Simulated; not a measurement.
The curium ion Cm76+, configuration [Ar] 3d2 (the NIST ground configuration). All-electron calculation, non-relativistic Kohn-Sham, LDA (Slater exchange, Perdew-Wang correlation), spin-unpolarised, spherical densities, point nucleus; relativity is left out, which matters for an element this heavy. Program: a radial shooting solver on a logarithmic mesh with Libxc functionals.

Normalised radial functions P(r) = r R(r), r in bohr:

```
   r/bohr * 2p, o 3s (the largest magnitude, 4.17, reaches the edge; | marks zero, & curves that meet)
 0.001005                             * o
 0.001247                             * o
 0.001547                             *  o
 0.001921                             *  o
 0.002384                             |*  o
 0.002958                             |*   o
 0.003701                             |*   o
 0.004593                             | *   o
 0.005701                             |  *   o
 0.007075                             |   *  o
 0.008781                             |     *o
   0.0109                             |     o *
  0.01363                             |    o     *
  0.01692                             |  o          *
    0.021                            o|                 *
  0.02607                        o    |                     *
  0.03235                     o       |                        *
  0.04015                  o          |                          *
  0.05023                  o          |                          *
  0.06234                      o      |                       *
  0.07737                             o                 *
  0.09603                             |        o  *
   0.1192                             |      *        o
   0.1491                             |  *               o
   0.1851                             |*              o
   0.2297                             *         o
    0.285                             *   o
   0.3538                             *o
   0.4391                             &
```

2p: eigenvalue -24771 eV, 0 radial nodes, <r> = 0.0550 bohr, 90 % of the charge inside 0.0884 bohr. 3s: eigenvalue -10250.1 eV, 2 radial nodes at r = 0.0202, 0.0778 bohr, <r> = 0.154 bohr, 90 % of the charge inside 0.223 bohr.

Run time: the calculation behind this needed 0.05 s of wall time on one thread (processor not recorded).
